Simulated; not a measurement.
Start from `C[Si](F)(F)I` and change one atom or group to get `C[Si](F)(F)F`.

PBE0-D4/def2-TZVP geometries, multiplicity 1.

Elements past krypton have def2 core potentials.

| property | `C[Si](F)(F)I` |
| --- | --- |
| LUMO energy (ωB97M-V/def2-TZVPP) / eV | 1.74 |
| size of the dipole moment (B3LYP/def2-TZVPP) / D | 2.15 |
| zero-point energy (PBE0-D4/def2-TZVP) / kJ/mol | 115.9 |
| HOMO–LUMO gap (B3LYP/def2-TZVPP) / eV | 7.40 |
| HOMO energy (PBE0/def2-TZVPP) / eV | -8.06 |
| HOMO energy (PBE/def2-TZVPP) / eV | -6.89 |

Question: What does the change do to each property? (An estimate is asked.)

Answer: The calculation gave: 
| property | `C[Si](F)(F)F` | shift |
| --- | --- | --- |
| LUMO energy (ωB97M-V/def2-TZVPP) / eV | 2.36 | 0.62 |
| size of the dipole moment (B3LYP/def2-TZVPP) / D | 2.37 | 0.22 |
| zero-point energy (PBE0-D4/def2-TZVP) / kJ/mol | 121.6 | 5.7 |
| HOMO–LUMO gap (B3LYP/def2-TZVPP) / eV | 10.71 | 3.31 |
| HOMO energy (PBE0/def2-TZVPP) / eV | -10.43 | -2.37 |
| HOMO energy (PBE/def2-TZVPP) / eV | -8.87 | -1.98 |

With PBE0 the HOMO falls by 2.37 eV and the LUMO rises by 1.02 eV, so the gap widens by about 3.39 eV. PBE moves the HOMO by -1.98 eV and ωB97M-V by -2.54 eV. Dipoles are sizes alone; their direction can turn.

B3LYP here is the variant with VWN-RPA as its local correlation; programs differ in this.

Spin–orbit coupling is left out; it splits and shifts lone-pair levels of the heavy atoms by tenths of an eV.

Positive LUMOs are unbound, so they and the gaps depend on the basis.

Wall times of runs on species here (8 atoms): PBE0-D4/def2-TZVPP single point (2 runs), 1.9 s each; B97M-V/def2-TZVPP single point (2 runs), 2.8 to 4.7 s each; wB97M-V/def2-TZVPP single point (2 runs), 4.3 to 6.5 s each; PBE0-D4/def2-TZVP relaxation (2 runs), 9 to 15 s each; PBE0-D4/def2-TZVP vibrational analysis (2 runs), 48 to 71 s each. They ran on 2 to 4 threads of AMD EPYC 9B45 (where recorded). Some hosts were shared, and the program was a development build.
